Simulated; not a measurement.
Th8+, configuration [Hg] 6p2. Calculated with a radial shooting solver on a logarithmic mesh with Libxc functionals: scalar-relativistic Kohn-Sham, LB94 model potential, spin-polarised, spherical densities, finite nucleus; open shells are filled with parallel spins first (spin-orbit coupling, left out, can overturn this in heavy ions); Fermi nuclear charge, rms radius 5.7848 fm.

Normalised radial functions P(r) = r R(r), r in bohr:

r	5p up	5p down	5d down
0.0005558	0.0019	0.0019	0.0000
0.0008561	0.0038	0.0038	0.0000
0.001329	0.0076	0.0076	0.0000
0.002048	0.0152	0.0152	0.0002
0.003154	0.0301	0.0301	0.0005
0.004897	0.0592	0.0591	0.0015
0.007543	0.1110	0.1109	0.0047
0.01162	0.1955	0.1952	0.0142
0.01804	0.3096	0.3091	0.0410
0.02779	0.3926	0.3919	0.1062
0.0428	0.3053	0.3048	0.2372
0.06646	-0.0936	-0.0935	0.4154
0.1024	-0.5256	-0.5248	0.4430
0.1577	-0.2244	-0.2240	0.0259
0.2448	0.6895	0.6884	-0.6082
0.3771	0.3384	0.3379	-0.3787
0.5809	-1.0895	-1.0875	0.7510
0.902	-1.1667	-1.1667	1.1961
1.389	-0.3409	-0.3443	0.5874
2.14	-0.0256	-0.0258	0.0950
3.323	-0.0003	-0.0003	0.0030
5.119	0.0000	0.0000	0.0000

5p up: eigenvalue -294.42 eV, 3 radial nodes at r = 0.0613, 0.176, 0.418 bohr, <r> = 0.779 bohr, 90 % of the charge inside 1.11 bohr. 5p down: eigenvalue -294.39 eV, 3 radial nodes at r = 0.0613, 0.176, 0.418 bohr, <r> = 0.781 bohr, 90 % of the charge inside 1.11 bohr. 5d down: eigenvalue -193.79 eV, 2 radial nodes at r = 0.160, 0.442 bohr, <r> = 0.916 bohr, 90 % of the charge inside 1.33 bohr.

Run time: the run behind this took 0.34 s of wall time on one thread (processor not recorded).
